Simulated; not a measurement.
Values are calculated unless marked as measured or tabulated.
Question: The mean radii <r> (bohr) of the occupied orbitals of an atom or ion are listed with their occupations. Level of theory: Dirac Kohn-Sham, PBE, spin-unpolarised, spherical densities, finite nucleus; Fermi nuclear charge, rms radius of each element as measured or else 0.836 A^(1/3) + 0.57 fm (a radial shooting solver on a logarithmic mesh with Libxc functionals).

| orbital | occ. | <r> |
|---|---|---|
| 1s1/2 | 2 | 0.01106 |
| 2s1/2 | 2 | 0.04547 |
| 2p1/2 | 2 | 0.03592 |
| 2p3/2 | 4 | 0.04810 |
| 3s1/2 | 2 | 0.1195 |
| 3p1/2 | 2 | 0.1111 |
| 3p3/2 | 4 | 0.1328 |
| 3d3/2 | 4 | 0.1136 |
| 3d5/2 | 6 | 0.1197 |
| 4s1/2 | 2 | 0.2568 |
| 4p1/2 | 2 | 0.2530 |
| 4p3/2 | 4 | 0.2934 |
| 4d3/2 | 4 | 0.2858 |
| 4d5/2 | 6 | 0.2970 |
| 4f5/2 | 6 | 0.2774 |
| 4f7/2 | 8 | 0.2827 |
| 5s1/2 | 2 | 0.5130 |
| 5p1/2 | 2 | 0.5242 |
| 5p3/2 | 4 | 0.6026 |
| 5d3/2 | 4 | 0.6411 |
| 5d5/2 | 6 | 0.6642 |
| 6s1/2 | 2 | 0.9974 |
| 6p1/2 | 2 | 1.047 |
| 5f5/2 | 5 | 0.7628 |
| 5f7/2 | 3 | 0.7751 |

Name the element and its charge.

Answer: Z = 105, dubnium, charge +15: Db15+ in [Hg] 5f(5/2: 5, 7/2: 3) 6p(1/2: 2, 3/2: 0). The 1s radius gives Z: for a bare nucleus <r> = (2 gamma + 1)/(2Z) with gamma = sqrt(1 - (Z/c)^2), 0.01088 bohr for Z = 105, and screening makes it slightly larger (0.01106 here). The occupations add up to 90, and the charge is Z minus that.

The calculation behind this took 0.35 s (wall time) on one thread (processor not recorded).
